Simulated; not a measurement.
Species: the thorium ion Th76+. Configuration: [Ne] 3s2 3p2.

Method: scalar-relativistic Kohn-Sham, PBE, spin-polarised, spherical densities, finite nucleus; open shells are filled with parallel spins first (spin-orbit coupling, left out, can overturn this in heavy ions); Fermi nuclear charge, rms radius 5.7848 fm; computed with a radial shooting solver on a logarithmic mesh with Libxc functionals.

Energy parts (hartree):
total: -18787.1419
kinetic: 22903.7814
electron-nucleus: -42908.7853
Hartree: 1419.1756
exchange-correlation: -201.3136

Orbitals (lengths in bohr, moments of r in powers of bohr):
orbital	occ.	eigenvalue (hartree)	<r>
1s up	1	-4301.510	0.01410
1s down	1	-4301.139	0.01410
2s up	1	-1000.170	0.05862
2s down	1	-999.8942	0.05861
2p up	3	-879.6860	0.05410
2p down	3	-879.3028	0.05409
3s up	1	-404.5025	0.1424
3s down	1	-403.2101	0.1425
3p up	2	-369.6619	0.1429
3p down	0	-368.3866	0.1430

The highest occupied level is 3p up at -10059.0 eV. For comparison, the ionisation energy in NIST's Atomic Spectra Database is 10790 eV (theoretical). In exact Kohn-Sham theory the highest level is minus the ionisation energy, but local and semilocal functionals leave it too shallow, through self-interaction and a potential that decays too fast; potentials with the right tail come closer. The density falls to 0.001 e/bohr^3 at r = 0.45 bohr. Summed over all electrons, <r^2> = 0.1238 bohr^2, which gives a Langevin (diamagnetic) susceptibility term of -0.0981 x 10^-6 cm^3/mol. Spin moment in Bohr magnetons: 2. The electron density at the nucleus is 5.718e+06 e/bohr^3 (large components only). The spin density at the nucleus is -239.9 e/bohr^3 (1s -325.4, 2s 34.3, 3s 51.1).

The calculation behind this took 0.11 s of wall time on one thread (processor not recorded).
